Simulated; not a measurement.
The numbers below are computed, except where a source is named.
All-electron atom: Bk I in [Rn] 5f9 7s1 6f1 (not the ground configuration). Code: a radial shooting solver on a logarithmic mesh with Libxc functionals. Model: non-relativistic Kohn-Sham, SOGGA, spin-polarised, spherical densities, point nucleus; open shells are filled with parallel spins first (spin-orbit coupling, left out, can overturn this in heavy ions); relativity is left out, which matters for an element this heavy.

Local quantities along the radius. ELF = 1/(1 + alpha^2) is the electron localisation function; alpha = (tau - tau_W)/tau_unif compares the Pauli kinetic energy density with that of the uniform gas (summed over spins); -r V(r) is the screened charge that the Kohn-Sham potential of spin up presents (atomic units).

r (bohr)     ELF    alpha  -r V(r)
0.0007464  0.999  0.02474    96.55
0.00107    0.999  0.02691    96.35
0.001546   0.999  0.03047    96.05
0.002216   0.999  0.03631    95.62
0.003201   0.998  0.04704    95.00
0.004588   0.995  0.06775    94.14
0.00663    0.987   0.1154    92.89
0.009502   0.946   0.2378    91.22
0.01373    0.735   0.6011    88.88
0.01968    0.376    1.288    85.82
0.02843    0.426    1.161    81.76
0.04075    0.688   0.6727    76.68
0.05888    0.579   0.8521    70.19
0.0844     0.398    1.230    62.58
0.1219     0.660   0.7183    53.73
0.1748     0.417    1.181    44.27
0.2525     0.560   0.8856    34.43
0.362      0.658   0.7208    25.51
0.523      0.276    1.621    17.75
0.7496     0.697   0.6595    11.60
1.083      0.388    1.256    6.912
1.565      0.532   0.9384    4.076
2.243      0.485    1.031    2.516
3.241      0.112    2.814    1.666
4.645      0.739   0.5945    1.393
6.711      0.033    5.415   0.9977
9.619      0.004    16.28   0.8797
13.9       0.021    6.814   0.7791
19.92      0.021    6.777   0.6282
28.78      0.001    26.47   0.4011

On this mesh the ELF has minima near r = 0.024, 0.084, 0.21, 0.52, 1.1, 3.2 bohr, which separate the shells, and maxima near 0.049 (0.69), 0.12 (0.66), 0.30 (0.72), 0.75 (0.70), 1.9 (0.60), 4.6 (0.74).

The calculation behind this needed 0.4 s of wall time on one thread of Arm Neoverse V2. The host was shared with other jobs.
